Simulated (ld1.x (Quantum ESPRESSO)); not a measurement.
Building the TM potential for Am (Z = 95) (PBE, scalar-relativistic).

* Element: americium
* Generator: ld1.x (Quantum ESPRESSO) 7.5
* Type: norm-conserving Troullier–Martins (Kleinman–Bylander form)
* Functional: PBE
* Relativity: scalar-relativistic
* Frozen core: [Xe] 4f14 5d10 5f7
* Valence charge: 10
* Reference configuration: 6s2 6p6 6d1 7s1 7p0
* Partial waves: 6p (bound): rc 1.80 bohr; 6d (bound): rc 3.26 bohr; 6f channel at 0.15 Ry: rc 3.20 bohr; 6s (bound): rc 2.10 bohr
* Local potential: the s channel
* Core correction: Bessel-smoothed model core inside 0.95 bohr

Occupied shells without a wave of their own: 7s. They enter only through the test configuration that unscreens the potential, and ld1.x also counts them in the model core charge.

Q: Estimate the cutoffs (Ry, on a coarse ladder) from which the occupation-weighted sum of valence levels, in a spherical-Bessel basis at the reference potential, stays within 10 and 1 mRy of its value at 400 Ry.

A: 50 Ry and 70 Ry.

Q: Does the potential have ghost states?

A: Ghost state, extra bound levels that the all-electron valence spectrum of the same l lacks: f at -5.6 eV. A true bound ghost makes a file unfit for plane-wave use. The logarithmic derivative shows an extra or strongly shifted pseudo pole above the reference energy (f near 1.58 Ry).

Q: Which valence shell sets the plane-wave cutoff?

A: 6p: its level needs 55 Ry to come within 1 mRy, against 40 Ry for 6s.

Its largest configuration-test error is -7838 meV (6s2 6p6 6d0 7s1 7p0), which is poor. 2 of 7 tests not solved or not reliable. Not counted: 6s2 6p6 6d0 7s2 7p0 (pseudo-atom not self-consistent, printed error -791 eV); 6s2 6p6 6d0.5 7s1.5 7p0 (solver errors, printed error -789 eV).

ld1.x takes every shell without a wave as core, so the model core holds the 7s electrons as well and exchange and correlation see them twice. This cancels in the reference configuration, but the file is broken for other ones, and its errors say nothing about a proper core correction.

Cost: the run behind this took 4.4 s (wall time) on one thread (processor not recorded).
